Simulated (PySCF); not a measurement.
Finite-field polarisability of Kr²⁺ (krypton, charge +2)

[Ar] 3d10 4s2 4p4, high-spin 3P determinant. Computed with PySCF 2.14 in aug-cc-pVQZ-PP with ECP10MDF, with a scalar-relativistic core potential. Frozen: 3s2 3p6 3d10. Energy changes in a uniform field (μhartree):

```json
{"axis": "x", "F (au)": "0.0052", "HF": "-100.637", "MP2": "-100.307", "CCSD": "-100.141", "CCSD(T)": "-100.189"}
{"axis": "x", "F (au)": "0.0104", "HF": "-402.582", "MP2": "-401.268", "CCSD": "-400.603", "CCSD(T)": "-400.792"}
{"axis": "y", "F (au)": "0.0052", "HF": "-99.832", "MP2": "-100.300", "CCSD": "-100.159", "CCSD(T)": "-100.283"}
{"axis": "y", "F (au)": "0.0104", "HF": "-399.396", "MP2": "-401.268", "CCSD": "-400.704", "CCSD(T)": "-401.203"}
```

By symmetry the remaining axis equals x.

Problem. Derive α along x at CCSD(T) from the two fields.

Solution. With ΔE = −αF²/2 − γF⁴/24, α = −(16 ΔE(F) − ΔE(2F))/(6F²) = 7.410 bohr³.

Problem. And the mean polarisability at each level?

Solution. The components xx, yy, zz at CCSD(T) are 7.410, 7.417, 7.410, the third axis being equal by symmetry to one of the two computed. Means: HF 7.423, MP2 7.419, CCSD 7.407, CCSD(T) 7.412 bohr³.
